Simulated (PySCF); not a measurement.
Br4Ti (SMILES [Br][Ti]([Br])([Br])[Br]), singlet, at a GFN2-xTB geometry (such geometries of metal compounds can be far from the true shape), with bond 4-1 at 1.6 times its length. The run is held to a closed shell; no broken-symmetry solution, which can lie lower for a stretched bond, was tried.

Input for PySCF:
```python
from pyscf import gto, scf

mol = gto.M(
    atom='''
Ti    0.00000000   -0.00000000   -0.00000000
Br    1.83794983   -0.53139887   -1.35186813
Br    0.72230671    0.33639849    2.20297545
Br   -1.62476555    3.12846296   -1.27362296
Br   -1.54477807   -1.76028897   -0.05509298
''',
    basis='def2-svp',
    verbose=4,
)

mf = scf.RHF(mol)
mf = mf.density_fit(auxbasis='def2-universal-jkfit')
mf.kernel()
```

### Question
What does this run give for the Mulliken (on the basis functions themselves) charges in atom order, nuclear repulsion energy, number of basis functions, HOMO-LUMO gap, HOMO energy, total energy?

### Answer

```
Quantity                                                                                                           Value
------------------------------------------------------------------  ----------------------------------------------------
Mulliken (on the basis functions themselves) charges in atom order  Ti1 0.90, Br2 -0.12, Br3 -0.12, Br4 -0.54, Br5 -0.12
nuclear repulsion energy                                                                                    1524.8051 Eh
number of basis functions                                                                                            159
HOMO-LUMO gap                                                                                                    6.43 eV
HOMO energy                                                                                                     -9.21 eV
total energy                                                                                              -11136.7935 Eh
```
